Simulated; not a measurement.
Input (B3LYP-D3(BJ)/def2-TZVP):

Input:
```yaml
crystal:
  periodic: [false, false, false]
  atoms:
    - {symbol: C, position_ang: [-1.76667699, -0.00973072, -0.00622310]}
    - {symbol: C, position_ang: [-0.28953071, -0.02979408, -0.01701636]}
    - {symbol: C, position_ang: [0.76755644, 0.74016635, 0.25406228]}
    - {symbol: F, position_ang: [0.98866573, 1.98526066, 0.69525899]}
    - {symbol: C, position_ang: [1.68050065, -0.37746326, -0.14567599]}
    - {symbol: O, position_ang: [0.47961847, -1.13090833, -0.41026097]}
    - {symbol: H, position_ang: [-2.13806249, 0.20682891, 0.99426097]}
    - {symbol: H, position_ang: [-2.14300848, 0.75544486, -0.68343746]}
    - {symbol: H, position_ang: [-2.13184640, -0.98209236, -0.32391837]}
    - {symbol: H, position_ang: [2.27205717, -0.23665615, -1.04943842]}
    - {symbol: H, position_ang: [2.27645451, -0.83815166, 0.64119842]}
basis:
  gaussian:
    orbitals: def2-TZVP
hamiltonian:
  xc: b3lyp
  dispersion: d3bj
relax: {f_tol: 0.002, max_steps: 150}
```

Output:

```
Functional definition: B3LYP
integrals: 0.13 GiB planned
1247 factors; their error is unknown
mean field: 1.25 GiB planned
mean field evaluation 1: about -8986.8125 eV, gradient 6.1e1 eV
mean field evaluation 2: about -8982.9143 eV, gradient 7.3e1 eV
mean field evaluation 4: about -8994.8341 eV, gradient 4.2e0 eV
mean field evaluation 8: about -8994.8630 eV, gradient 5.8e-1 eV
mean field evaluation 16: about -8994.8634 eV, gradient 1.1e-4 eV
mean field -8994.86341422 eV, -330.5551335352 hartree, gradient 2.7e-5 eV, S^2 0.000000; 0 other end points of the search recorded, 0 dependent functions left out
the calculation of the forces begins
reference -8994.86366538 eV, -330.5551427650 hartree; 23, 23 occupied and 193, 193 virtual orbitals, 1247 factors
relax step   1: F+E_penalty+E_count = -8995.19397289 eV  Δ(F+E_penalty+E_count) = +0.000e0 eV  max|allowed force component| = 9.450e-1 eV/Å  Δτ_max = 0.0000 Å  (30 SCF iters, accepted)
these checks for a lower state are left out or cut short: starts, cluster_reference, orbital_swaps, neighbouring_geometries, increment
integrals: 0.13 GiB planned
1247 factors; their error is unknown
mean field: 1.25 GiB planned
mean field -8994.88118663 eV, -330.5557866594 hartree, gradient 2.7e-5 eV, S^2 0.000000; 0 other end points of the search recorded, 0 dependent functions left out
the calculation of the forces begins
reference -8994.88143813 eV, -330.5557959018 hartree; 23, 23 occupied and 193, 193 virtual orbitals, 1247 factors
relax step   2: F+E_penalty+E_count = -8995.21160840 eV  Δ(F+E_penalty+E_count) = -1.764e-2 eV  max|allowed force component| = 4.650e-1 eV/Å  Δτ_max = 0.0120 Å  (34 SCF iters, accepted)
these checks for a lower state are left out or cut short: starts, cluster_reference, orbital_swaps, neighbouring_geometries, increment
integrals: 0.13 GiB planned
1247 factors; their error is unknown
mean field: 1.25 GiB planned
mean field evaluation 32: about -8994.8887 eV, gradient 1.0e-5 eV
mean field -8994.88866538 eV, -330.5560614982 hartree, gradient 1.0e-5 eV, S^2 0.000000; 0 other end points of the search recorded, 0 dependent functions left out
the calculation of the forces begins
reference -8994.88891690 eV, -330.5560707415 hartree; 23, 23 occupied and 193, 193 virtual orbitals, 1247 factors
relax step   3: F+E_penalty+E_count = -8995.21952145 eV  Δ(F+E_penalty+E_count) = -7.913e-3 eV  max|allowed force component| = 8.105e-2 eV/Å  Δτ_max = 0.0141 Å  (35 SCF iters, accepted)
these checks for a lower state are left out or cut short: starts, cluster_reference, orbital_swaps, neighbouring_geometries, increment
integrals: 0.13 GiB planned
1247 factors; their error is unknown
mean field: 1.25 GiB planned
mean field -8994.88882698 eV, -330.5560674370 hartree, gradient 2.6e-5 eV, S^2 0.000000; 0 other end points of the search recorded, 0 dependent functions left out
the calculation of the forces begins
reference -8994.88907841 eV, -330.5560766769 hartree; 23, 23 occupied and 193, 193 virtual orbitals, 1247 factors
relax step   4: F+E_penalty+E_count = -8995.21974827 eV  Δ(F+E_penalty+E_count) = -2.268e-4 eV  max|allowed force component| = 3.424e-2 eV/Å  Δτ_max = 0.0055 Å  (35 SCF iters, accepted)
these checks for a lower state are left out or cut short: starts, cluster_reference, orbital_swaps, neighbouring_geometries, increment
integrals: 0.13 GiB planned
1247 factors; their error is unknown
mean field: 1.25 GiB planned
mean field -8994.88895334 eV, -330.5560720805 hartree, gradient 2.6e-5 eV, S^2 0.000000; 0 other end points of the search recorded, 0 dependent functions left out
the calculation of the forces begins
reference -8994.88920473 eV, -330.5560813188 hartree; 23, 23 occupied and 193, 193 virtual orbitals, 1247 factors
relax step   5: F+E_penalty+E_count = -8995.21991991 eV  Δ(F+E_penalty+E_count) = -1.716e-4 eV  max|allowed force component| = 2.000e-2 eV/Å  Δτ_max = 0.0099 Å  (34 SCF iters, accepted)
these checks for a lower state are left out or cut short: starts, cluster_reference, orbital_swaps, neighbouring_geometries, increment
integrals: 0.13 GiB planned
1247 factors; their error is unknown
mean field: 1.25 GiB planned
[...]
the calculation of the forces begins
reference -8994.89561129 eV, -330.5563167557 hartree; 23, 23 occupied and 193, 193 virtual orbitals, 1247 factors
relax step   8: F+E_penalty+E_count = -8995.22644898 eV  Δ(F+E_penalty+E_count) = -5.518e-3 eV  max|allowed force component| = 1.987e-1 eV/Å  Δτ_max = 0.0931 Å  (31 SCF iters, accepted)
these checks for a lower state are left out or cut short: starts, cluster_reference, orbital_swaps, neighbouring_geometries, increment
integrals: 0.13 GiB planned
1247 factors; their error is unknown
mean field: 1.25 GiB planned
mean field -8994.90303510 eV, -330.5565895758 hartree, gradient 2.5e-5 eV, S^2 0.000000; 0 other end points of the search recorded, 0 dependent functions left out
the calculation of the forces begins
reference -8994.90328967 eV, -330.5565989309 hartree; 23, 23 occupied and 193, 193 virtual orbitals, 1247 factors
relax step   9: F+E_penalty+E_count = -8995.23407254 eV  Δ(F+E_penalty+E_count) = -7.624e-3 eV  max|allowed force component| = 2.569e-1 eV/Å  Δτ_max = 0.0963 Å  (32 SCF iters, accepted)
these checks for a lower state are left out or cut short: starts, cluster_reference, orbital_swaps, neighbouring_geometries, increment
integrals: 0.13 GiB planned
1247 factors; their error is unknown
mean field: 1.25 GiB planned
mean field -8994.90399363 eV, -330.5566248008 hartree, gradient 1.3e-5 eV, S^2 0.000000; 0 other end points of the search recorded, 0 dependent functions left out
the calculation of the forces begins
reference -8994.90425006 eV, -330.5566342247 hartree; 23, 23 occupied and 193, 193 virtual orbitals, 1247 factors
relax step  10: F+E_penalty+E_count = -8995.23502020 eV  Δ(F+E_penalty+E_count) = -9.477e-4 eV  max|allowed force component| = 5.821e-1 eV/Å  Δτ_max = 0.1462 Å  (32 SCF iters, accepted)
these checks for a lower state are left out or cut short: starts, cluster_reference, orbital_swaps, neighbouring_geometries, increment
integrals: 0.13 GiB planned
1247 factors; their error is unknown
mean field: 1.25 GiB planned
mean field -8994.94055990 eV, -330.5579685865 hartree, gradient 2.7e-5 eV, S^2 0.000000; 0 other end points of the search recorded, 0 dependent functions left out
the calculation of the forces begins
reference -8994.94081707 eV, -330.5579780376 hartree; 23, 23 occupied and 193, 193 virtual orbitals, 1247 factors
relax step  11: F+E_penalty+E_count = -8995.27198236 eV  Δ(F+E_penalty+E_count) = -3.696e-2 eV  max|allowed force component| = 3.415e-2 eV/Å  Δτ_max = 0.1755 Å  (30 SCF iters, accepted)
these checks for a lower state are left out or cut short: starts, cluster_reference, orbital_swaps, neighbouring_geometries, increment
integrals: 0.13 GiB planned
1247 factors; their error is unknown
mean field: 1.25 GiB planned
mean field -8994.93855419 eV, -330.5578948782 hartree, gradient 2.5e-5 eV, S^2 0.000000; 0 other end points of the search recorded, 0 dependent functions left out
the calculation of the forces begins
reference -8994.93881301 eV, -330.5579043895 hartree; 23, 23 occupied and 193, 193 virtual orbitals, 1247 factors
relax step  12: F+E_penalty+E_count = -8995.27079589 eV  Δ(F+E_penalty+E_count) = +1.186e-3 eV  max|allowed force component| = 2.920e-1 eV/Å  Δτ_max = 0.2000 Å  (30 SCF iters, rejected (line search))
these checks for a lower state are left out or cut short: starts, cluster_reference, orbital_swaps, neighbouring_geometries, increment
integrals: 0.13 GiB planned
1247 factors; their error is unknown
mean field: 1.25 GiB planned
mean field evaluation 96: about -8994.8636 eV, gradient 5.3e0 eV
mean field -8994.94270803 eV, -330.5580475288 hartree, gradient 2.7e-5 eV, S^2 0.000000; 0 other end points of the search recorded, 0 dependent functions left out
the calculation of the forces begins
reference -8994.94296626 eV, -330.5580570186 hartree; 23, 23 occupied and 193, 193 virtual orbitals, 1247 factors
relax step  13: F+E_penalty+E_count = -8995.27483409 eV  Δ(F+E_penalty+E_count) = -2.852e-3 eV  max|allowed force component| = 1.254e-1 eV/Å  Δτ_max = 0.0999 Å  (32 SCF iters, accepted)
these checks for a lower state are left out or cut short: starts, cluster_reference, orbital_swaps, neighbouring_geometries, increment
integrals: 0.13 GiB planned
1247 factors; their error is unknown
mean field: 1.25 GiB planned
mean field -8994.94524964 eV, -330.5581409316 hartree, gradient 1.1e-5 eV, S^2 0.000000; 0 other end points of the search recorded, 0 dependent functions left out
the calculation of the forces begins
reference -8994.94550837 eV, -330.5581504395 hartree; 23, 23 occupied and 193, 193 virtual orbitals, 1247 factors
relax step  14: F+E_penalty+E_count = -8995.27681759 eV  Δ(F+E_penalty+E_count) = -1.984e-3 eV  max|allowed force component| = 1.479e-1 eV/Å  Δτ_max = 0.0996 Å  (33 SCF iters, accepted)
these checks for a lower state are left out or cut short: starts, cluster_reference, orbital_swaps, neighbouring_geometries, increment
integrals: 0.13 GiB planned
1247 factors; their error is unknown
mean field: 1.25 GiB planned
mean field -8994.94840642 eV, -330.5582569411 hartree, gradient 1.0e-5 eV, S^2 0.000000; 0 other end points of the search recorded, 0 dependent functions left out
the calculation of the forces begins
reference -8994.94866490 eV, -330.5582664398 hartree; 23, 23 occupied and 193, 193 virtual orbitals, 1247 factors
relax step  15: F+E_penalty+E_count = -8995.28005934 eV  Δ(F+E_penalty+E_count) = -3.242e-3 eV  max|allowed force component| = 6.185e-2 eV/Å  Δτ_max = 0.0169 Å  (34 SCF iters, accepted)
these checks for a lower state are left out or cut short: starts, cluster_reference, orbital_swaps, neighbouring_geometries, increment
integrals: 0.13 GiB planned
1247 factors; their error is unknown
mean field: 1.25 GiB planned
mean field -8994.94858183 eV, -330.5582633870 hartree, gradient 2.6e-5 eV, S^2 0.000000; 0 other end points of the search recorded, 0 dependent functions left out
the calculation of the forces begins
reference -8994.94884039 eV, -330.5582728890 hartree; 23, 23 occupied and 193, 193 virtual orbitals, 1247 factors
relax step  16: F+E_penalty+E_count = -8995.28022578 eV  Δ(F+E_penalty+E_count) = -1.664e-4 eV  max|allowed force component| = 5.563e-3 eV/Å  Δτ_max = 0.0034 Å  (34 SCF iters, accepted)
these checks for a lower state are left out or cut short: starts, cluster_reference, orbital_swaps, neighbouring_geometries, increment
integrals: 0.13 GiB planned
1247 factors; their error is unknown
mean field: 1.25 GiB planned
mean field evaluation 128: about -8994.9486 eV, gradient 9.2e-3 eV
mean field -8994.94858185 eV, -330.5582633880 hartree, gradient 2.6e-5 eV, S^2 0.000000; 0 other end points of the search recorded, 0 dependent functions left out
the calculation of the forces begins
reference -8994.94884043 eV, -330.5582728904 hartree; 23, 23 occupied and 193, 193 virtual orbitals, 1247 factors
relax step  17: F+E_penalty+E_count = -8995.28022787 eV  Δ(F+E_penalty+E_count) = -2.091e-6 eV  max|allowed force component| = 3.225e-3 eV/Å  Δτ_max = 0.0012 Å  (34 SCF iters, accepted)
these checks for a lower state are left out or cut short: starts, cluster_reference, orbital_swaps, neighbouring_geometries, increment
integrals: 0.13 GiB planned
1247 factors; their error is unknown
mean field: 1.25 GiB planned
mean field -8994.94859014 eV, -330.5582636925 hartree, gradient 2.6e-5 eV, S^2 0.000000; 0 other end points of the search recorded, 0 dependent functions left out
the calculation of the forces begins
reference -8994.94884872 eV, -330.5582731951 hartree; 23, 23 occupied and 193, 193 virtual orbitals, 1247 factors
relax step  18: F+E_penalty+E_count = -8995.28022835 eV  Δ(F+E_penalty+E_count) = -4.761e-7 eV  max|allowed force component| = 2.988e-3 eV/Å  Δτ_max = 0.0005 Å  (35 SCF iters, accepted)
these checks for a lower state are left out or cut short: starts, cluster_reference, orbital_swaps, neighbouring_geometries, increment
integrals: 0.13 GiB planned
1247 factors; their error is unknown
mean field: 1.25 GiB planned
mean field -8994.94858717 eV, -330.5582635833 hartree, gradient 2.6e-5 eV, S^2 0.000000; 0 other end points of the search recorded, 0 dependent functions left out
the calculation of the forces begins
reference -8994.94884575 eV, -330.5582730859 hartree; 23, 23 occupied and 193, 193 virtual orbitals, 1247 factors
relax step  19: F+E_penalty+E_count = -8995.28022850 eV  Δ(F+E_penalty+E_count) = -1.480e-7 eV  max|allowed force component| = 6.601e-4 eV/Å  Δτ_max = 0.0002 Å  (35 SCF iters, accepted)
integrals: 0.13 GiB planned
1247 factors; their error is unknown
mean field: 1.25 GiB planned
mean field evaluation 160: about -8994.9486 eV, gradient 5.9e-2 eV
mean field -8994.94858717 eV, -330.5582635833 hartree, gradient 2.6e-5 eV, S^2 0.000000; 1 other end points of the search recorded, 0 dependent functions left out
the calculation of the forces begins
reference -8994.94884575 eV, -330.5582730859 hartree; 23, 23 occupied and 193, 193 virtual orbitals, 1247 factors
Total energy: -8995.28048708 eV, -330.5704606800 hartree
Atom 0 at    -1.759354    -0.001442    -0.020888 Å, force     0.000012     0.000014     0.000080 eV/Å
Atom 1 at    -0.288602    -0.008297    -0.017280 Å, force    -0.000001     0.000101    -0.000087 eV/Å
Atom 2 at     0.772695     0.647424     0.444647 Å, force    -0.000412     0.000237     0.000126 eV/Å
Atom 3 at     0.984189     1.727523     1.196798 Å, force    -0.000049    -0.000042    -0.000069 eV/Å
Atom 4 at     1.691875    -0.325667    -0.226728 Å, force     0.000660    -0.000427     0.000084 eV/Å
Atom 5 at     0.464234    -0.993609    -0.698082 Å, force    -0.000188    -0.000008    -0.000191 eV/Å
Atom 6 at    -2.130018     0.840408     0.563059 Å, force     0.000066    -0.000143    -0.000110 eV/Å
Atom 7 at    -2.142550     0.081876    -1.040868 Å, force     0.000179    -0.000068     0.000265 eV/Å
Atom 8 at    -2.150710    -0.927020     0.408379 Å, force     0.000041     0.000184    -0.000079 eV/Å
Atom 9 at     2.281183     0.034934    -1.069499 Å, force    -0.000192     0.000035     0.000083 eV/Å
Atom 10 at     2.272785    -0.993226     0.409271 Å, force    -0.000116     0.000117    -0.000101 eV/Å
Dipole moment:    -0.056806    -0.011706    -0.008483 e Å
```
